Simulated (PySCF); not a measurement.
**UHF on Po (polonium, neutral)**

Configuration: [Xe] 4f14 5d10 6s2 6p4, high-spin 3P determinant. Calculation: PySCF 2.14, in aug-cc-pVDZ-PP with ECP60MDF; a scalar-relativistic core potential.

```
Total energy                                                  : -236.720110 hartree
One-electron energy                                           : -412.2308 hartree
Hartree (Coulomb) energy                                      : 192.7207 hartree
Exchange energy                                               : -17.2100 hartree
⟨S²⟩                                                          : 2.0077
⟨L²⟩                                                          : 2.019
Sum of ⟨r⟩                                                    : 34.72 bohr
Sum of ⟨r²⟩                                                   : 69.87 bohr²
Traceless quadrupole moment −½Σ⟨3z² − r²⟩ along its main axis : -4.12 e·bohr²
Time after the integrals                                      : 0.07 s of wall time on 1 thread of AMD EPYC 9R45 96-Core Processor (shared host)
```

| shell | electrons | mean orbital energy (hartree) | spread (hartree) | rms radius, mean of both spins (bohr) |
| --- | --- | --- | --- | --- |
| 5s α | 1 | -7.24879 | 0 | 0.875 |
| 5s β | 1 | -7.23632 | 0 | 0.875 |
| 5p α | 3 | -4.68431 | 0.02122 | 0.990 |
| 5p β | 3 | -4.67433 | 0.00772 | 0.990 |
| 5d α | 5 | -1.57246 | 0.02514 | 1.26 |
| 5d β | 5 | -1.55993 | 0.01524 | 1.26 |
| 6s α | 1 | -0.88412 | 0 | 2.26 |
| 6s β | 1 | -0.73486 | 0 | 2.26 |
| 6p α | 3 | -0.35987 | 0.04915 | 3.02 |
| 6p β | 1 | -0.28794 | 0 | 3.02 |

Energies and moments cover only the electrons outside the core potential. Spin-orbit coupling is strong in this species (close to jj coupling), so the high-spin LS determinant is a model state, not a physical level.
